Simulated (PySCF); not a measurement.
A GIAO shielding run with PySCF 2.14 (density fitting, non-relativistic, gas phase) on SMILES c12c(S)cccc1[SiH2]C=C2, C8H8SSi:

```
$ OMP_NUM_THREADS=1 python probes_run.py task.json out

{"job": {"kind": "nmr", "xc": "PBE0", "basis": "pcSseg-1"}, "charge": 0, "multiplicity": 1}
S      1.610857     2.669235     0.104799
C      1.213137     0.941745     0.086544
C      2.213913    -0.020673     0.171406
C      1.889846    -1.363800     0.158887
C      0.564283    -1.767731     0.059693
C     -0.438506    -0.825019    -0.026404
C     -0.116768     0.543329    -0.012542
C     -1.257146     1.439839    -0.109074
C     -2.463985     0.868882    -0.200564
Si    -2.314394    -1.007384    -0.174486
H      2.928454     2.500897     0.208890
H      3.249324     0.282307     0.248554
H      2.678559    -2.098691     0.227931
H      0.321388    -2.820263     0.049662
H     -1.086714     2.507898    -0.104538
H     -3.363817     1.455980    -0.278904
H     -2.915049    -1.642614     0.999833
H     -2.722141    -1.657621    -1.421344
```

Hardware: 1 thread of an Arm Neoverse V1, shared host. The job also computes population analyses, field gradients, ring-centre shieldings.

(1) How large is the calculation?

(2) How long does it take, and how much memory does it need?

Answers

(1) 86 electrons, 224 basis functions and 1202 auxiliary functions.

(2) 65 s of wall time, with 14 SCF cycles and 5 response iterations; peak memory 1.1 GiB. Times on a shared host scatter by some tens of per cent.
